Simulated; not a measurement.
Reactions of C₄H₈Si, SMILES `C#CC[SiH2]C`.

Calculated with an electronic-structure code (gas phase, PBE0-D4/def2-TZVP geometries, no zero-point term in ΔE). CCSD(T)/CBS adds triple-zeta CCSD(T) − MP2 to the extrapolated MP2 energy (def2 sets, frozen cores). This one scheme is used for every species, atoms too. Functionals use def2-TZVPP. Open shells (•) are unrestricted, without spin–orbit coupling. Spin–orbit coupling would lower the free atoms: a little for C, Si. def2 core potentials past Kr. For Se, Sn outer-core shells are correlated without core-valence functions, so the limit isn't a true one: a few kJ/mol of doubt a bond, and 10 to 20 or more in all where bonds break to atoms. Scalar relativity is left out up to krypton. One conformer a species, not always the lowest.

| reaction | PBE0-D4 (kcal/mol) | ωB97M-V (kcal/mol) | ωB97X-V (kcal/mol) |
| --- | --- | --- | --- |
| `C#CC[SiH2]C` + `BN[SiH](C)C` → `BN([SiH2]C)[SiH](C)C` + `C#CC` | -10.8 | -11.7 | -11.6 |
| `C#CC[SiH2]C` → `C#CCC` + `[SiH2]` | 69.5 | 65.9 | 68.5 |
| `C#CC[SiH2]C` + H₂Se → `C#C[SeH]` + `C[SiH2]C` | 5.9 | 5.8 | 5.7 |
| `C#CC[SiH2]C` + `[CH3][SnH2][Cl]` → `C#[C][SnH]([CH3])[Cl]` + `C[SiH2]C` | -6.7 | -8.6 | -8.3 |
| `C#CC[SiH2]C` + NH₃ → `C[SiH2]N` + `C#CC` | -10.0 | -11.2 | -11.3 |
| `C#CC[SiH2]C` → 4 C• + 8 H• + Si• | 1223.5 | 1221.7 | 1219.5 |
| `C#CC[SiH2]C` + H₂ → `C#CC[SiH3]` + CH₄ | -5.4 | -5.3 | -5.9 |
| `C#CC[SiH2]C` + `OC1(O)BC1` → `COC1(O)BC1` + `C#CC[SiH3]` | 21.5 | 21.3 | 19.9 |
| `C#CC[SiH2]C` + `S[SiH2]Cl` → `C[SiH2]S[SiH2]Cl` + `C#CC` | -16.4 | -15.7 | -15.6 |
| `C#CC[SiH2]C` → `C#C[SiH2]CC` | -0.1 | -1.1 | -1.1 |

Problem. Give the CCSD(T)/CBS values in the same order. (An estimate is asked.)

Solution. The program gave: -12.2, 66.3, 5.4, -10.7, -10.9, 1217.8, -5.3, 21.2, -16.1, -2.2 kcal/mol.

Largest T1 diagnostic: 0.014, for `[SiH2]`.

Wall-clock times of runs on species here (2 to 21 atoms): PBE0-D4/def2-TZVPP single point (21 runs), 0.05 to 9 s each on 2 to 4 threads, plus one NVIDIA H100 GPU for one of the runs; PBE0-D4/def2-TZVP vibrational analysis (16 runs), 0.15 s to 3.4 min each on 2 to 4 threads. They ran on various AMD EPYC, Arm Neoverse and Intel Xeon processors (where recorded). Some hosts and some GPUs were shared, so the times are rough. The program was a development build.
